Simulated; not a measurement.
A made-up structure of CH₄BOS (charge +1), singlet:

| atom | x (Å) | y (Å) | z (Å) |
| --- | --- | --- | --- |
| C1 | -0.8629 | 1.2805 | 0.5061 |
| O2 | -0.4288 | 0.1626 | 0.7855 |
| B3 | 0.5647 | -0.6862 | 0.1222 |
| S4 | 0.0471 | -1.4361 | -1.3634 |
| H5 | 1.2541 | 0.2112 | 0.3270 |
| H6 | -0.4942 | 1.8279 | -0.3665 |
| H7 | 1.5828 | -0.7735 | 0.7163 |
| H8 | 1.2143 | -2.0769 | -1.5665 |

It is relaxed with PBE-D4/def2-SVP and then PBE0-D4/def2-TZVP. Atoms count as bonded within 1.22 times the sum of their covalent radii (H–H: 0.88 Å). The end point is not checked to be a true minimum.

Q: Does its bonding change? (A judgement: the text doesn't fix the answer.)

A: The calculation gives: Yes. Formed: C1–S4; broken: O2–B3.

Where it ends: The first stage lowers the energy by 2.74 eV in 32 steps. It ends as CH₄BOS ([BH2][SH][CH][O]), total charge +1:
C1  (-0.913, 0.744, -0.050)
O2  (-1.937, 0.401, 0.356)
B3  (1.805, -0.667, 0.001)
S4  (0.231, -0.602, -0.959)
H5  (2.297, 0.389, 0.216)
H6  (-0.400, 1.713, -0.080)
H7  (2.215, -1.744, 0.267)
H8  (-0.422, -1.726, -0.590)
(Å)

Labels in which every atom is bracketed show which atoms are joined, not bond orders.

For scale, one of the runs: PBE0-D4/def2-TZVP relaxation, 154 basis functions, launched by `dft run in.yaml --threads 2 --pin off --events-out ev --progress --plain --max-ram 4352MiB`. Hardware: 2 CPU threads of an Arm Neoverse V1, shared host. Wall time about 89 s.
